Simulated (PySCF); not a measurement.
PySCF was given this input:
```python
from pyscf import gto, scf, dft

mol = gto.Mole()
mol.atom = '''
    F    -1.069555   -1.297311    0.037321
    Ge    0.000000    0.000000   -0.000000
    F     1.658496   -0.277901   -0.022770
    F    -0.588941    1.575212   -0.014551
'''
mol.basis = 'def2-svp'
mol.charge = 2
mol.spin = 1
mol.verbose = 4
mol.build()

mf = dft.UKS(mol)
mf.xc = 'b3lyp'
mf.kernel()
```

What does this run give for the Mulliken (on the basis functions themselves) charges in atom order, <S^2>, total energy, nuclear repulsion energy, HOMO energy?


| Quantity | Result |
|---|---|
| Mulliken (on the basis functions themselves) charges in atom order | F1 0.09, Ge2 1.74, F3 0.09, F4 0.09 |
| <S^2> | 0.758 |
| total energy | -2374.934760 Ha |
| nuclear repulsion energy | 316.0064 Eh |
| HOMO energy | -27.28 eV |

These values belong to the state on which the SCF converged, which isn't shown to be the lowest.
